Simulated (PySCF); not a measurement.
Yb(CN)3 at several levels of theory

Computed with PySCF 2.14.0 (density fitting, no spin-orbit coupling) at the geometry relaxed with TPSS:

```xyz
7
Yb(CN)3 (singlet in the valence; each metal's 4f electrons, 13 of them, lie in its core potential, out of spins and levels)
Yb    0.0000    0.0000    0.0000
C     2.3084    0.0000    0.0000
N     3.4856    0.0000    0.0000
C    -1.1542    1.9991    0.0000
N    -1.7428    3.0186    0.0000
C    -1.1542   -1.9991    0.0000
N    -1.7428   -3.0186    0.0000
```

```
 level                                                 basis    state  HOMO (eV)  gap (eV)  charge on Yb1 (e)  population of f-type functions on Yb1 (polarisation alone where 4f lies in the core)  dipole about the centre of mass (D)  largest force component (eV/Å)
  TPSS     Yb lcecp-1-SVP with ECP59, C def2-SVP, N def2-SVP  singlet      -8.38      4.15               1.34                                                                                  0.02                                 0.00                            0.01
revPBE                                              the same  singlet      -8.17      3.83               1.23                                                                                  0.02                                 0.00                            0.62
  BLYP                                              the same  singlet      -8.10      3.61               1.11                                                                                  0.02                                 0.00                            0.35
 B3LYP                                              the same  singlet      -9.64      5.57               1.28                                                                                  0.02                                 0.00                            1.09
  TPSS  Yb lcecp-1-TZVP with ECP59, C def2-TZVP, N def2-TZVP  singlet      -8.53      4.20               1.56                                                                                  0.02                                 0.00                            0.92
```

In the lcecp rows the 4f levels are missing from HOMO and gap, and the state counts the valence alone.

Charges are Mulliken's, which hang on the basis. The relaxation used the grid (50, 194), these runs (75, 302) or, all-electron (x2c bases, spin-free X2C Hamiltonian), (99, 590).

Q: What does PBE with Yb lcecp-1-SVP with ECP59, C def2-SVP, N def2-SVP give here?

A: state singlet, HOMO (eV) -8.23, gap (eV) 3.75, charge on Yb1 (e) 1.18, population of f-type functions on Yb1 (polarisation alone where 4f lies in the core) 0.02, dipole about the centre of mass (D) 0.00, largest force component (eV/Å) 0.43. Time: 6.8 s on 2 threads of Arm Neoverse V1, on a shared host, from an already converged density.

In the first row's basis the gap widens with exact exchange: 3.6 to 4.2 eV for BLYP, PBE, revPBE, TPSS (none); 5.6 eV for B3LYP (a fixed share).

No frequency check is given that shows the relaxed geometry to be a minimum. An lcecp potential fixes the number of 4f electrons, so in runs with it no electron can move into or out of that shell.
